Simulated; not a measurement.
Values are calculated unless marked as measured or tabulated.
Species: No98+. Configuration: [He] 2s2 (the NIST ground configuration). Code: a radial shooting solver on a logarithmic mesh with Libxc functionals. Model: scalar-relativistic Kohn-Sham, exchange-only LDA, spin-polarised, spherical densities, point nucleus.

Radial electron density D(r) = 4 pi r^2 rho(r):

r (bohr)  D(r) (e/bohr)
0.001237          48.60
0.001487          58.91
0.001787          70.64
0.002148          83.61
0.002582          97.41
0.003104          111.3
0.003731          124.4
0.004485          135.1
0.00539           141.9
0.006479          143.2
0.007788          137.6
0.009362          124.8
0.01125           106.1
0.01353           84.28
0.01626           63.77
0.01954           48.94
0.02349           42.37
0.02824           43.06
0.03394           46.43
0.0408            46.60
0.04904           40.10
0.05895           28.20
0.07085           15.60
0.08517           6.513
0.1024            1.954
0.1231           0.3965
0.1479          0.05053

D(r) has 2 maxima, at r = 0.00613, 0.0377 bohr, and minima at 0.0250 bohr, inside which lie 2.09 electrons.

The calculation behind this took 0.05 s of wall time on one thread (processor not recorded).
